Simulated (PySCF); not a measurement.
Dipole moment (D) of eight silicon and germanium compounds: PBE beside r2SCAN, computed with PySCF for isolated molecules in the bases named; differences from unrounded values. The eight are the first of their class met in an unordered collection, after screening for sound electronic states; none was chosen by its value, except that the dipole had to exceed 0.05 D. Each molecule has one DFT geometry for both levels.

```tsv
molecule	basis	r2SCAN	PBE	difference
CH6ClNSi, SMILES C[SiH](N)Cl	def2-TZVP	2.00	1.98	-0.03
Ge(H)(F)2(Et) (C₂H₆F₂Ge), SMILES C[CH2][GeH]([F])[F]	def2-TZVP	3.12	3.04	-0.09
C3H12OSi2, SMILES CCCO[SiH2][SiH3]	def2-TZVP	1.03	1.00	-0.03
C₂H₄FNOSi, SMILES C(#N)O[Si@H](F)C	def2-TZVP	5.77	___	___
H₄O₃SSi, SMILES O[Si](O)(O)S	def2-TZVP	0.81	0.79	-0.02
CH3ClF2SSi, SMILES Cl[Si](F)(SC)F	def2-TZVP	2.58	___	___
C₂H₄ClFOSi, SMILES C[Si@@](F)(Cl)C=O	def2-TZVP	0.88	0.86	-0.02
C2H10ClNSi2, SMILES C[Si@H](Cl)[C@H](N)[SiH3]	def2-TZVP	2.08	___	___
```

Task: Some entries are withheld; supply them. (An estimate is asked for; the answer gives what the named calculation found.)

Result: 
- CH3ClF2SSi, SMILES Cl[Si](F)(SC)F, PBE: 2.51
- CH3ClF2SSi, SMILES Cl[Si](F)(SC)F, difference: -0.07
- C₂H₄FNOSi, SMILES C(#N)O[Si@H](F)C, PBE: 5.67
- C₂H₄FNOSi, SMILES C(#N)O[Si@H](F)C, difference: -0.10
- C2H10ClNSi2, SMILES C[Si@H](Cl)[C@H](N)[SiH3], PBE: 2.00
- C2H10ClNSi2, SMILES C[Si@H](Cl)[C@H](N)[SiH3], difference: -0.07

PBE lies below r2SCAN in 8 and above it in 0 of the eight; the mean signed difference is -0.05 and the largest -0.10 D.
